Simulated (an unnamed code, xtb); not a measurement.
One start, two levels: [TaCl4]+ (intended: SMILES [Cl][Ta+]([Cl])([Cl])[Cl]), bond Ta1-Cl2 stretched by 1.4 A.

```xyz
5

Ta    -0.0147    -0.0578     0.2738
Cl     0.1577     0.6666    -3.2336
Cl     0.1559     1.8040     1.4108
Cl    -1.9246    -1.0186     0.7283
Cl     1.6257    -1.3945     0.8207
```
Charge +1, spin multiplicity 1.

With GFN2-xTB in xtb the first stationary point (minimum) lies 64.9 kcal/mol below the start; the intended bonds are there; point group Td.

Q: What does PBE0/def2-TZVP with def2 ECPs, restricted in the unnamed code give from the same start?

A: The same connectivity: the first stationary point (minimum) lies 106.8 kcal/mol below the start; the intended bonds are there; point group Td.
Distances (Å): Ta1–Cl2 2.209, Ta1–Cl3 2.209, Ta1–Cl4 2.209, Ta1–Cl5 2.209; angles (°): Cl2–Ta1–Cl3 109.5, Cl2–Ta1–Cl4 109.5, Cl2–Ta1–Cl5 109.5, Cl3–Ta1–Cl4 109.5, Cl3–Ta1–Cl5 109.5, Cl4–Ta1–Cl5 109.5. Spin–orbit coupling is left out, which matters for heavy atoms. Bonds are judged by distance (1.2 times the sum of covalent radii, 1.32 for bridging hydrogen, 1.5 where pieces are held stiffly; atoms across a flat four-ring of two O, N, S or halogen bridges, and doubly bridged s-block atoms, are not joined).
